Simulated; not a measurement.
Spin states of ScO, started linear. Each multiplicity (2, 4) was relaxed separately from this start (or a copy with other small noise):

```xyz
2

Sc    -0.0221    -0.0138    -1.0921
O      0.0221     0.0138     1.0921
```

Charge 0. Energies are electronic, without zero-point terms. Only these multiplicities were tried. The multiplicity alone is fixed; the spatial state is the one that the search reached.

Give the order of the spin states from PBE0/def2-TZVP (unrestricted).

Doublet < quartet. The doublet lies lowest; the quartet follows 67.2 kcal/mol above it.

```
state    ΔE (kcal/mol)  <S²>  point group     bonding  Hessian
-------  -------------  ----  -----------  ----------  -------
doublet            0.0  0.75          C∞v  same bonds  minimum
quartet           67.2  3.75          C∞v  same bonds  minimum
```

- doublet: Distances (Å): Sc1–O2 1.648.
- quartet: Distances (Å): Sc1–O2 1.945.
